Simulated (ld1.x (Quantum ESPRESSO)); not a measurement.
# Pseudopotential generation for Th: TM, PBEsol, fully relativistic.

```
Element                 : Th
Generator               : ld1.x (Quantum ESPRESSO) 7.5
Type                    : norm-conserving Troullier–Martins (Kleinman–Bylander form)
Functional              : PBEsol
Relativity              : fully relativistic
Frozen core             : [Xe] 4f14 5d10 6s2
Valence charge          : 10
Reference configuration : 5f0 6p6 6d2 7s2 7p0
Partial waves           : 6p (bound): rc 2.20 bohr; 6d (bound): rc 3.35 bohr; 5f (bound, empty): rc 1.90 bohr; 7s (bound): rc 3.80 bohr
Local potential         : the s channel
Core correction         : none
```

Open shells are filled in proportion to 2j + 1 (rel_dist='average').

- Cutoffs needed: 30 Ry and 45 Ry (the cutoffs (Ry, on a coarse ladder) from which the occupation-weighted sum of valence levels, in a spherical-Bessel basis at the reference potential, stays within 10 and 1 mRy of its value at 400 Ry) The cutoffs count occupied waves only; the empty 5f level needs 70 Ry at the loose tolerance.
- Ghost test: no extra level below or beside the all-electron valence levels (p1/2, p3/2, d3/2, d5/2, f5/2, f7/2, s tested) (spherical-Bessel basis up to 400 Ry, 20 bohr box)
- Configuration tests: 1 of 7 tests not solved or not reliable

Timing: the run behind this took 6.6 s of wall time on one thread (processor not recorded).
